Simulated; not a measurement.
Reaction (substitution at a C–C bond): `C=CCCC(C)C` + `O[AsH2]` → `CO[AsH2]` + `C=CCCCC`

Isolated molecules relaxed with PBE0-D4/def2-TZVP; ΔE leaves out vibrations. CCSD(T)/CBS adds triple-zeta CCSD(T) − MP2 to the extrapolated MP2 energy (def2 sets, frozen cores). Functionals use def2-TZVPP. B3LYP here is the variant with VWN-RPA as its local correlation; programs differ in this. For As outer-core shells are correlated without core-valence functions, which leaves a few kJ/mol of doubt a bond. Scalar relativity is left out up to krypton. Each species was taken in one conformer, which may not be the lowest.

| level | ΔE (kcal/mol) | difference from CCSD(T)/CBS |
| --- | --- | --- |
| PBE-D4 | 10.6 | -1.7 |
| r2SCAN-D4 | 11.2 | -1.1 |
| PBE0-D4 | 11.2 | -1.1 |
| B3LYP-D4 | 9.6 | -2.7 |
| ωB97X-V | 10.7 | -1.6 |
| ωB97M-V | 11.2 | -1.1 |
| B2PLYP | 10.7 | -1.6 |
| PBE | 10.6 | -1.7 |
| r2SCAN | 11.2 | -1.1 |
| PBE0 | 11.3 | -1.0 |
| B3LYP | 9.8 | -2.5 |
| HF/def2-TZVPP | 9.5 | -2.8 |
| MP2/def2-TZVPP | 12.8 | 0.5 |
| SCS-MP2/def2-TZVPP | 11.6 | -0.7 |
| CCSD/def2-TZVPP | 11.6 | -0.7 |
| CCSD(T)/def2-TZVPP | 11.7 | -0.6 |
| HF/def2-QZVPP | 9.6 | -2.7 |
| MP2/def2-QZVPP | 13.1 | 0.8 |
| SCS-MP2/def2-QZVPP | 12.1 | -0.2 |
| HF/CBS(def2) | 9.6 | -2.7 |
| MP2/CBS(def2) | 13.4 | 1.1 |
| CCSD/CBS(def2) | 12.3 | 0.0 |
| CCSD(T)/CBS | 12.3 | 0 |

Largest T1 diagnostic among the species: 0.012.

In def2-TZVPP, CCSD(T) changes the Hartree–Fock value by +2.2 kcal/mol (the triples alone add +0.1 kcal/mol) and MP2 changes it by +3.2 kcal/mol.

CCSD(T)/CBS has its own doubt, a few kJ/mol and more with outer-core shells, so smaller differences from it don't rank the levels.

Wall times of runs on species here (5 to 21 atoms): PBE0-D4/def2-TZVPP single point (4 runs), 1.1 to 11 s each on 2 threads, plus one NVIDIA H100 GPU for 2 of the runs; PBE0-D4/def2-TZVP vibrational analysis (2 runs), 28 to 78 s each on 2 threads. They ran on AMD EPYC 7R13 or Arm Neoverse V1 (where recorded). Some hosts and some GPUs were shared, and the program was a development build.
